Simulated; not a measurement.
Results of a calculation; reference values are marked as such.
Correlation energies from several functionals, in hartree. Species: Cs [Xe] 6s1; Hg [Hg]; No+ [Rn] 5f14 7s1. Code: a radial shooting solver on a logarithmic mesh with Libxc functionals. Model: non-relativistic Kohn-Sham, LDA (Slater exchange, Perdew-Wang correlation), spin-polarised, spherical densities, point nucleus. Every spin shell is full or empty, so the densities are truly spherical. Functionals are evaluated on that one density, not self-consistently.

functional       Cs       Hg      No+
PW92        -5.2582  -8.3219  -10.935
VWN5        -5.2805  -8.3557  -10.978
Wigner      -2.9024  -4.3264  -5.4706
Chachiyo    -5.1907  -8.2302  -10.826
PBE         -2.9546  -4.9017  -6.5911
PBEsol      -3.3406  -5.4875  -7.3345
LYP         -2.7812  -4.3447  -5.6248
P86         -3.3554  -5.5091  -7.3725
OP (B88)    -2.6999  -4.2561  -5.5461
TPSS        -2.9548  -4.9000  -6.5858
SCAN        -2.9549  -4.9460  -6.6630
B95         -3.6130  -6.0736  -8.2480
Tao-Mo      -2.8561  -4.7922  -6.4737

Cost: 3 timed runs behind this took 0.26 to 0.39 s of wall time each, on one thread (processor not recorded).
